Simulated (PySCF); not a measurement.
## Excitation energy of Np⁺ by level of theory

Np⁺ [Rn] 5f4 6d1 7s1 (high-spin determinant) → Np⁺ [Rn] 5f3 6d1 7s2 (high-spin determinant), as a difference of total energies. All numbers are calculated (PySCF 2.14, scalar relativity by spin-free X2C-1e, in cc-pVDZ-X2C). Correlated levels: valence: [Xe] 4f14 5d10 frozen; valence and next inner shell: [Kr] 4d10 4f14 frozen. The calculations carry no spin-orbit coupling.

```
                            method  excitation energy (eV)
                               UHF                   3.211
                               LDA                   4.198
                               PBE                   4.291
                              PBE0                   4.097
                            r2SCAN                   4.607
                     MP2 (valence)                   3.237
MP2 (valence and next inner shell)                   3.139
```

Task: Estimate what SCS-MP2 (valence and next inner shell) gives.

Result: 2.742 eV, closest to MP2 (valence and next inner shell) among the rows shown.

Task: Estimate what SCS-MP2 (valence) gives.

Result: 2.790 eV, closest to MP2 (valence and next inner shell) among the rows shown.

A first-order spin-orbit estimate (lowest level to lowest level, LS coupling) adds -0.165 eV.

One determinant can mix LS terms or lose the atom's symmetry, so its energy needn't be that of a pure term.
